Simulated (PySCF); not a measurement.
Predicted spectroscopic data

Theory: PBE0/pcSseg-1 with gauge-including orbitals, geometry from GFN2-xTB, in PySCF 2.14.0 with density-fitted response routines (gas phase, equivalent nuclei averaged, non-relativistic, single conformer).

Referencing at the same level of theory: ¹H and ¹³C vs TMS. Where no couplings were computed, multiplicities follow the n + 1 count of equivalent neighbours, and m marks all less simple cases (inequivalent or close neighbours, rings, F or P nearby). Shifts are as computed. Against solution values, carbons near 30 ppm lie about +3 ppm off and those near 130 ppm about +5 ppm. Of 1211 compounds with measured shifts, 218 miss one by over three times the rms of a fit or turn the order of signals round; such compounds aren't used in these exercises.

Compound 1 (C$_{6}$H$_{9}$NSi). ¹H NMR (500 MHz, computed): δ 6.53 (m, 1H), 6.48 (m, 1H), 6.31 (m, 1H), 6.08 (br s, 1H), 5.89 (br s, 1H), 4.50 (m, 2H), 1.99 (t, 2H). ¹³C{¹H} NMR (computed): δ 144.5 (CH2), 138.6 (CH), 135.9 (CH2), 128.0 (C), 124.0 (C), 26.1 (CH2). Structure: `InChI=1S/C6H9NSi/c1-3-8-5-6(2)4-7/h3H,1-2,5,8H2`.

Compound 2 (C$_{10}$H$_{12}$). ¹H NMR (500 MHz, computed): δ 7.40 (m, 2H), 7.37 (m, 2H), 2.89 (m, 4H), 1.79 (m, 4H). ¹³C{¹H} NMR (computed): δ 141.2 (C), 135.2 (CH), 131.3 (CH), 33.6 (CH2), 27.4 (CH2). Structure: 1,2,3,4-tetrahydronaphthalene (SMILES c1ccc2c(c1)CCCC2).

Of two timed runs behind this (PBE0/pcSseg-1 NMR shielding; inputs of 17 to 22 atoms), the shorter needed 29 s of wall time and the longer 41 s, on one thread of Arm Neoverse V2 (where recorded). Some hosts were shared with other jobs, which can slow a run.
